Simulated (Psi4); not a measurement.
F$_{4}$V (SMILES [F][V]([F])([F])[F]), doublet, geometry from GFN2-xTB (such geometries of metal compounds can be far from the true shape) (the multiplicity is a formal guess).

Here is a job for Psi4.
```
memory 2 GB

molecule {
0 2
V    -0.00000000    0.00000000    0.00000000
F     0.75441976    0.94774271   -1.10596620
F     0.39850250   -1.08701205    1.16194974
F    -0.66330498   -1.06340261   -1.05817203
F    -0.48961727    1.20267195    1.00218849
}

set {
  basis sto-3g
  reference uks
}

energy('b3lyp')
print_variables()
```

**Question.** What does this run give for the dipole moment, <S^2>?

**Answer.** 
```
Quantity        Value
-------------  ------
dipole moment  0.00 D
<S^2>           0.752
```

These values belong to the state on which the SCF converged, which isn't shown to be the lowest.
